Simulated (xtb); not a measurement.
ClPb (SMILES [Cl][Pb+]), charge +1, singlet, from a rough starting geometry (GFN-xTB shapes and energies of metal compounds can be far from the true ones).

Input for xtb:
```
$ xtb mol.xyz --gfn 2 --chrg 1 --opt vtight --json

# file mol.xyz
2

Pb    -0.67481397    -0.70877432    -0.65082809
Cl     0.62951697     0.71924386     0.63459019
```

**Question.** What does this run give for the total energy at the end of the optimisation, HOMO-LUMO gap?

**Answer.** 
| Property | Value |
|---|---|
| total energy at the end of the optimisation | -6.4547 Eh |
| HOMO-LUMO gap | 3.06 eV |
